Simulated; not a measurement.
Results of a calculation; reference values are marked as such.
Q: Isoelectronic series with 9 electrons, all held in the configuration [He] 2s2 2p5, which need not be the ground one along the series. Code: a radial shooting solver on a logarithmic mesh with Libxc functionals. Model: scalar-relativistic Kohn-Sham, PBEsol, spin-polarised, spherical densities, finite nucleus; open shells are filled with parallel spins first (spin-orbit coupling, left out, can overturn this in heavy ions); Fermi nuclear charge, rms radius of each element as measured or else 0.836 A^(1/3) + 0.57 fm. Total energies (hartree) and orbital eigenvalues (hartree):

ion,E (hartree),2p down,2p up,2s down,2s up
F,-99.46302,-0.37328,-0.43363,-1.05819,-1.12034
Mn16+,-1011.17357,-43.39229,-43.68322,-47.18148,-47.42482
As24+,-1839.69848,-89.33300,-89.73968,-95.31629,-95.65223
Nb32+,-2926.87314,-151.8592,-152.3829,-161.0192,-161.4502
In40+,-4284.17674,-231.3487,-231.9909,-245.3354,-245.8649
La48+,-5926.8437,-328.2827,-329.0456,-349.6919,-350.3242
Tb56+,-7874.8123,-443.2500,-444.1360,-476.0079,-476.7485
Ta64+,-10154.0804,-576.9532,-577.9653,-626.8592,-627.7148
Tl72+,-12799.1576,-730.2176,-731.3592,-805.7588,-806.7377
Ac80+,-15855.8695,-904.0036,-905.2788,-1017.539,-1018.651
Bk88+,-19387.4930,-1099.420,-1100.834,-1269.082,-1270.340
Db96+,-23482.8588,-1317.743,-1319.301,-1570.418,-1571.837

Estimate the row of Cl8+.

A: E (hartree) -432.93781; 2p down -13.76625; 2p up -13.94217; 2s down -15.88454; 2s up -16.03682.

Run times: 13 timed runs behind this took 0.11 to 0.13 s of wall time each (median 0.12 s), on one thread (processor not recorded).
